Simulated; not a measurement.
Neutral moscovium, configuration [Rn] 5f12 6d9 7s2 7p6 (a chosen configuration; the ground configuration is not known).

Calculated with a radial shooting solver on a logarithmic mesh with Libxc functionals: scalar-relativistic Kohn-Sham, PBEsol, spin-polarised, spherical densities, finite nucleus; open shells are filled with parallel spins first (spin-orbit coupling, left out, can overturn this in heavy ions); Fermi nuclear charge, rms radius 6.1 fm (estimated from 0.836 A^(1/3) + 0.57 fm).

Energy parts (eV):
total: -1371610.37
kinetic: 1861147.64
electron-nucleus: -3693183.96
Hartree: 479625.48
exchange-correlation: -19199.52

Orbitals (lengths in bohr, moments of r in powers of bohr):
orbital  occ.  eigenvalue (eV)      <r^2>       <r>      <r^4>
1s up       1        -206822.4  0.0001276  0.009303  5.222e-08
1s down     1        -206822.4  0.0001276  0.009303  5.222e-08
2s up       1        -42716.36   0.001847   0.03911  6.228e-06
2s down     1        -42716.27   0.001847   0.03911  6.227e-06
2p up       3        -31451.19   0.001989   0.04013  8.053e-06
2p down     3        -31451.09   0.001989   0.04013  8.053e-06
3s up       1        -11557.63    0.01210    0.1025  0.0002236
3s down     1        -11556.99    0.01210    0.1025  0.0002235
3p up       3        -8564.556    0.01491    0.1132  0.0003486
3p down     3        -8563.831    0.01491    0.1132  0.0003486
3d up       5        -6849.165    0.01282    0.1048  0.0002846
3d down     5        -6848.539    0.01282    0.1048  0.0002846
4s up       1        -3376.552    0.05398    0.2186   0.004151
4s down     1        -3376.057    0.05398    0.2186   0.004151
4p up       3        -2409.031    0.06976    0.2478   0.007017
4p down     3        -2408.617    0.06975    0.2478   0.007014
4d up       5        -1757.411    0.07536    0.2562   0.008556
4d down     5        -1756.941    0.07534    0.2562   0.008550
4f up       7        -1166.739    0.06757    0.2423   0.007621
4f down     7        -1166.069    0.06755    0.2423   0.007614
5s up       1        -928.7921     0.2054    0.4286    0.05825
5s down     1        -927.1221     0.2052    0.4284    0.05817
5p up       3        -602.9945     0.2789    0.4987     0.1086
5p down     3        -601.0075     0.2787    0.4986     0.1086
5d up       5        -361.5928     0.3523    0.5582     0.1794
5d down     5        -359.5388     0.3523    0.5582     0.1795
6s up       1        -200.4819     0.7964    0.8463     0.8745
6s down     1        -198.8829     0.7978    0.8471     0.8779
5f up       7        -141.6077     0.4741    0.6415     0.3568
5f down     5        -139.6021     0.4750    0.6420     0.3587
6p up       3        -105.0124      1.209     1.041      2.059
6p down     3        -103.6952      1.213     1.043      2.075
6d up       5         -34.9860      2.048     1.346      6.385
6d down     4         -33.9910      2.070     1.353      6.552
7s up       1         -25.6690      3.945     1.879      22.59
7s down     1         -25.1230      3.999     1.892      23.27
7p up       3          -7.1197      8.585     2.748      117.6
7p down     3          -6.9449      8.760     2.776      122.7

The highest occupied level is 7p down at -6.945 eV. Spin moment in Bohr magnetons: 3. The electron density at the nucleus is 5.376e+07 e/bohr^3 (large components only). The density falls to 0.001 e/bohr^3 at r = 4.84 bohr. The spin density at the nucleus is 2.9 e/bohr^3 (1s -0.9, 2s -17.6, 3s -58.2, 4s 56.6, 5s -129.0, 6s 69.4, 7s 82.7). Summed over all electrons, <r^2> = 101.1 bohr^2, which gives a Langevin (diamagnetic) susceptibility term of -80.1 x 10^-6 cm^3/mol.

The calculation behind this took 0.48 s of wall time on one thread (processor not recorded).
